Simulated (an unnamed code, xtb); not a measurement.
# Relative energy of two isomers of C6H5ClS

Structure I: `Sc1ccccc1Cl`, a singlet. Structure II: `Sc1ccc(Cl)cc1`, a singlet. Both are isolated molecules in the gas phase, relaxed with PBE0-D3(BJ)/def2-SVP; the shapes shown needn't be the lowest conformers.

I (Å):

| atom | x (Å) | y (Å) | z (Å) |
| --- | --- | --- | --- |
| C | 0.5826 | -1.8315 | -0.3739 |
| C | 1.0096 | -0.6418 | -0.9835 |
| C | 1.4895 | 0.4229 | -0.2315 |
| C | 1.5557 | 0.3263 | 1.1581 |
| C | 1.1381 | -0.8429 | 1.7837 |
| C | 0.6567 | -1.9106 | 1.0269 |
| Cl | 0.1502 | -3.3442 | 1.8678 |
| S | -0.0063 | -3.1145 | -1.4228 |
| H | -0.2801 | -3.9901 | -0.4331 |
| H | 0.9592 | -0.5623 | -2.0722 |
| H | 1.8140 | 1.3349 | -0.7370 |
| H | 1.9315 | 1.1580 | 1.7573 |
| H | 1.1789 | -0.9459 | 2.8694 |

II (Å):

```
atom    x (Å)    y (Å)    z (Å)
   C   0.7039  -2.0368  -0.2455
   C   1.9871  -1.5020  -0.4205
   C   2.3645  -0.3360   0.2354
   C   1.4584   0.3086   1.0762
   C   0.1789  -0.2107   1.2605
   C  -0.1946  -1.3781   0.6018
  Cl   1.9253   1.7615   1.8954
   S   0.3049  -3.5200  -1.1146
   H  -0.9583  -3.6345  -0.6565
   H   2.7020  -2.0027  -1.0780
   H   3.3644   0.0784   0.0971
   H  -0.5238   0.3006   1.9205
   H  -1.2007  -1.7760   0.7543
```

Energies in hartree; the thermal terms are from GFN2-xTB frequencies at re-optimised GFN2-xTB minima (ideal gas, soft modes damped towards free rotors, one conformer each, 298.15 K, 1 atm) and include the zero-point energy:

```
                               I            II
E, CCSD(T)/def2-SVP  −1087.845484  −1087.845200
    E, MP2/def2-SVP  −1087.747363  −1087.746552
  E, MP2/def2-TZVPP  −1088.559223  −1088.558242
  zero-point energy      0.086656      0.086570
       H(298 K) − E      0.095110      0.095107
       G(298 K) − E      0.054166      0.053896
```

Task: Correct the CCSD(T) difference for the basis set by the MP2 change, then work out ΔE, ΔE₀, ΔH and ΔG for I → II in kJ/mol (1 Eh = 2625.50 kJ/mol) and the equilibrium ratio [II]/[I].

Result: 1. Differences II − I: CCSD(T) +0.000284, MP2 in the small set +0.000811, MP2 in the large set +0.000981 Eh.
2. ΔE = +0.000284 + (+0.000981 − (+0.000811)) = +0.000454 Eh = +1.19 kJ/mol.
3. ΔE₀ = ΔE + ΔZPE = +0.000454 + (−0.000086) Eh = +0.97 kJ/mol.
4. ΔH = ΔE + (−0.000003) Eh = +1.18 kJ/mol.
5. ΔG = ΔE + (−0.000270) Eh = +0.48 kJ/mol, so ΔS = (ΔH − ΔG)/T = +2.4 J/(mol K).
6. kT = 0.9442 mEh, so K = [II]/[I] = exp(−ΔG/kT) = exp(−0.19) ≈ 0.82.

The two are too close for this level to say which is favoured. An error of 4 kJ/mol in ΔG would change K by a factor of 5. Mirror images and further conformers aren't counted.

As drawn, both hold the same kinds of bond in the same numbers.

Other levels gave ΔE = −1.0 (GFN2-xTB); −4.1 (HF/STO-3G, GFN2-xTB geometries); +3.5 (r2SCAN-D4/def2-SVP, GFN2-xTB geometries); +4.3 (PBE0-D3(BJ)/def2-SVP); −5.6 (HF/def2-SVP); +2.1 (MP2/def2-SVP); +0.7 (CCSD(T)/def2-SVP) kJ/mol. The correlated steps freeze 16 core orbitals. Programs: unnamed code, xtb 6.7.1.

Wall times with 13 atoms in the input: unnamed code (10 runs), 0.18 to 22 s each. They ran on 4 threads of Arm Neoverse V2. The hosts were shared with other jobs. The unnamed code was a development build.
